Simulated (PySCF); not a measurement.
PySCF input:

```python
from pyscf import gto, scf, dft

mol = gto.M(
    atom='''
    Li   -0.00000000   -0.00000000   -1.81701305
    Cl    0.00000000    0.00000000    0.32064936
    ''',
    basis='def2-tzvpd',
    charge=-1,
    spin=1,
    symmetry='C2v',
    verbose=4,
)

mf = dft.UKS(mol, xc='mn15').density_fit(auxbasis='def2-universal-jkfit')
mf.grids.level = 4
mf.conv_tol = 1e-9
mf.max_cycle = 100
mf.max_memory = 1500
mf.kernel()
if not mf.converged:
    mf = mf.newton()
    mf.kernel(mf.make_rdm1())
mf.analyze()
```

### Question
What final total energy does it print?

### Answer
-467.73131 Eh (MN15/def2-TZVPD).
